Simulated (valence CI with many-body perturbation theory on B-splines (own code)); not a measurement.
Hyperfine factors and g values of Hs⁷⁷⁺

Calculated by relativistic CI+MBPT: three valence electrons over a frozen Dirac-Fock core [Ar] 3d10, a basis of 11 s, 11 p, 10 d, 8 f, 5 g, 2 h functions for each j, with the one-electron correlation potential Σ1, the two-electron term Σ2, the three-electron term Σ3, Breit, model QED; selected CI, second order for the rest, scaled by the run's own slope (own B-spline code, finite nucleus).

The last digits are not significant, and no measured levels were compared; by estimate large intervals hold to a few tenths of a per cent, small ones and those within an open d or f shell to about a per cent.

A/g_I is the dipole constant over the nuclear g factor μ/I (μ in nuclear magnetons, uniformly magnetised nucleus), B/Q the quadrupole constant per barn. Both hold the static response of the core; the bare values leave it out. Large factors of s and p1/2 electrons are usually good to 5 to 10 %; those of open d and f shells near neutrality can be off by tens of per cent, and small factors of p3/2, d and f electrons come from cancelling terms and can be off by a factor of two or in sign, in half-filled shells by more. B is blank for J = 1/2, where it vanishes, and for nearly pure S terms. Energies count from the lowest level.

Levels are named by their leading jj configuration (3d3/2^4 stands for four electrons in 3d with j = 3/2), which in mixed levels can hold well under half, so a name can repeat and another be missing. Letters in brackets count levels of one name in rising energy.

```tsv
Level	E (× 10³ cm⁻¹)	g	A/g_I (MHz)	A/g_I bare	B/Q (MHz/b)	B/Q bare
(4s^2 4p1/2) J=1/2	0.00	0.646	6710000	6560000		
(4s 4p1/2^2) J=1/2	1606.8	2.027	1.63e+07	1.59e+07		
(4s^2 4p3/2) J=3/2	6272.2	1.320	268000	257000	627000	613000
(4s 4p1/2 4p3/2) J=3/2 [a]	7674.6	1.612	3010000	2930000	515000	504000
(4s 4p1/2 4p3/2) J=5/2	7799.0	1.324	4750000	4630000	564000	552000
(4s 4p1/2 4p3/2) J=3/2 [b]	7950.9	1.015	573000	557000	285000	279000
(4s 4p1/2 4p3/2) J=1/2	7975.8	1.302	-7190000	-7030000		
(4s^2 4d3/2) J=3/2	8629.3	0.797	101000	103000	123000	122000
(4p1/2^2 4p3/2) J=3/2	9549.6	1.305	342000	328000	589000	576000
(4s^2 4d5/2) J=5/2	9768.9	1.189	75400	75600	113000	111000
(4s 4p1/2 4d3/2) J=3/2 [a]	9910.2	0.514	-1190000	-1160000	115000	114000
(4s 4p1/2 4d3/2) J=5/2	10032	1.008	4670000	4560000	87600	87200
(4s 4p1/2 4d3/2) J=1/2	10211	0.423	-7430000	-7250000		
(4s 4p1/2 4d3/2) J=3/2 [b]	10250	1.232	4340000	4240000	78500	77300
(4s 4p1/2 4d5/2) J=5/2 [a]	11186	1.352	1380000	1350000	108000	106000
(4s 4p1/2 4d5/2) J=7/2	11286	1.227	3290000	3220000	60500	59400
(4s 4p1/2 4d5/2) J=5/2 [b]	11365	1.032	58800	61000	109000	107000
(4s 4p1/2 4d5/2) J=3/2	11384	1.119	-4430000	-4320000	57800	56700
(4p1/2^2 4d3/2) J=3/2	11743	0.781	137000	135000	119000	118000
(4s^2 4f5/2) J=5/2	12124	0.846	22200	25900	37900	34100
(4s^2 4f7/2) J=7/2	12503	1.133	47800	48800	40500	34000
(4p1/2^2 4d5/2) J=5/2	13001	1.185	-8380	-3070	94700	92700
(4s 4p1/2 4f5/2) J=5/2 [a]	13522	0.699	-886000	-861000	34800	31100
(4s 4p1/2 4f5/2) J=7/2	13628	0.988	3270000	3190000	-4880	-7730
(4s 4p1/2 4f5/2) J=5/2 [b]	13687	1.062	2210000	2150000	54400	51100
(4s 4p1/2 4f5/2) J=3/2	13694	0.652	-4540000	-4430000	2830	1100
(4s 4p1/2 4f7/2) J=7/2 [a]	13927	1.220	694000	681000	31300	25000
(4s 4p3/2^2) J=5/2	14017	1.438	3410000	3320000	71100	69600
(4s 4p1/2 4f7/2) J=9/2	14033	1.176	2570000	2510000	-17600	-22900
(4s 4p1/2 4f7/2) J=7/2 [b]	14067	1.049	106000	107000	69000	62600
(4s 4p1/2 4f7/2) J=5/2	14089	1.068	-3080000	-3000000	7870	3470
(4s 4p3/2^2) J=1/2	14241	1.960	1.63e+07	1.59e+07		
(4s 4p3/2^2) J=3/2	14284	1.186	-2940000	-2870000	-52100	-51100
(4p1/2^2 4f5/2) J=5/2	15331	0.846	46100	46600	12700	9410
(4p1/2^2 4f7/2) J=7/2	15740	1.132	12600	17100	8960	3000
(4p1/2 4p3/2^2) J=3/2	15756	1.447	-945000	-928000	15300	15000
(4p1/2 4p3/2^2) J=5/2	15776	1.178	1650000	1600000	16200	15900
(4p1/2 4p3/2^2) J=1/2	15886	0.653	6790000	6620000		
(4s 4p3/2 4d3/2) J=3/2 [a]	16302	1.265	1590000	1550000	2450	1530
(4s 4p3/2 4d3/2) J=1/2 [a]	16306	2.192	7450000	7260000
```

The calculation behind this took 84 s of wall time on one thread of AMD EPYC 7R43 (Zen 3). The host was shared with other jobs.
